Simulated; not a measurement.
Consider the cleavage of the Si–Si bond: `F[C@H]1O[Si@H]1[SiH3]` + `N[SiH](N)O` → `N[SiH](N)O[SiH3]` + `FC1O[SiH2]1`.

Program: an electronic-structure code. Geometries: PBE0-D4/def2-TZVP. ΔE: electronic, gas phase. CCSD(T)/CBS is the MP2 limit (def2-TZVPP, def2-QZVPP) plus CCSD(T) − MP2 in def2-TZVPP, frozen cores. Functionals use def2-TZVPP. B3LYP here is the variant with VWN-RPA as its local correlation; programs differ in this. One conformer a species, not always the lowest.

Task: Is it downhill or uphill in electronic energy at CCSD(T)/CBS, and by how much? (Best estimate.)

Result: The calculation gave: Downhill: ΔE = -23.6 kcal/mol.

Task: What do these levels give: r2SCAN-D4, B3LYP-D4, PBE0, CCSD(T)/def2-TZVPP, HF/def2-QZVPP, MP2/CBS(def2)? (Best estimate.)

Result: Computed: r2SCAN-D4 -21.8, B3LYP-D4 -23.7, PBE0 -19.1, CCSD(T)/def2-TZVPP -23.6, HF/def2-QZVPP -30.8, MP2/CBS(def2) -25.3 kcal/mol.

Largest T1 diagnostic among the species: 0.016.

From PBE to PBE0 (25 % exact exchange), in def2-TZVPP and without D4, ΔE moves by −2.4 kcal/mol. In def2-TZVPP, CCSD(T) changes the Hartree–Fock value by +6.6 kcal/mol (the triples alone add +1.0 kcal/mol) and MP2 changes it by +4.8 kcal/mol.

Wall-clock times of runs on species here: PBE0-D4/def2-TZVP vibrational analysis (2 runs), 78 s to 2.7 min each. They ran on 2 threads of Arm Neoverse V1 (where recorded). Some shared hosts; development build.
